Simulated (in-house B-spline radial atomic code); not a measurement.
Ionisation energies with and without relativity, with size and susceptibility from the Dirac run. Dirac energy differences include first-order Breit, QED and recoil terms. NIST's values go from ground level to ground level; the uncertainty of those that are theory runs from under 0.1 % in few-electron ions to several per cent in heavy many-electron ones. Computed with a radial B-spline atomic code at the basis-set limit: non-relativistic Hartree-Fock and Dirac-Hartree-Fock, averages of the configuration (point nuclei without relativity, finite nuclei with it).

For ions that NIST doesn't list, the configuration is carried over from the isoelectronic series.

| ion | configuration | configuration after | ionisation non-relativistic (eV) | ionisation Dirac Breit and QED (eV) | tabulated value (eV) | radius at density 0.001 (bohr) | diamagnetic susceptibility (10⁻⁶ cm³/mol) |
| --- | --- | --- | --- | --- | --- | --- | --- |
| O3+ | [He] 2s2 2p1 | [He] 2s2 | 77.20 | 77.19 | 77.4135 | 2.325 | -2.6813 |
| Sc3+ | [Ne] 3s2 3p6 | [Ne] 3s2 3p5 | 72.48 | 72.49 | 73.4894 | 2.722 | -9.9259 |
| Nb3+ | [Kr] 4d2 | [Kr] 4d1 | 36.26 | 35.80 | 37.611 | 3.288 | -20.015 |
| Ag3+ | [Kr] 4d8 | [Kr] 4d7 | 50.70 | 50.02 | 49 | 3.043 | -20.525 |
| Os3+ | [Xe] 4f14 5d5 | [Xe] 4f14 5d4 | 41.29 | 40.04 | 41 | 3.381 | -29.189 |
| Hg3+ | [Xe] 4f14 5d9 | [Xe] 4f14 5d8 | 49.65 | 48.15 | 48.55 | 3.215 | -29.517 |
| Bi3+ | [Xe] 4f14 5d10 6s2 | [Xe] 4f14 5d10 6s1 | 37.78 | 42.56 | 45.37 | 3.501 | -32.711 |
| U3+ | [Rn] 5f3 | [Rn] 5f2 | 36.63 | 29.71 | 36.7 | 3.604 | -41.245 |
| Fl3+ | [Rn] 5f14 6d10 7s1 | [Rn] 5f14 6d9 7s1 | 53.76 | 49.34 | - | 3.498 | -44.161 |

Timing: 36 timed runs behind this took 0.02 to 2.7 s of wall time each (median 0.23 s), on one thread (processor not recorded).
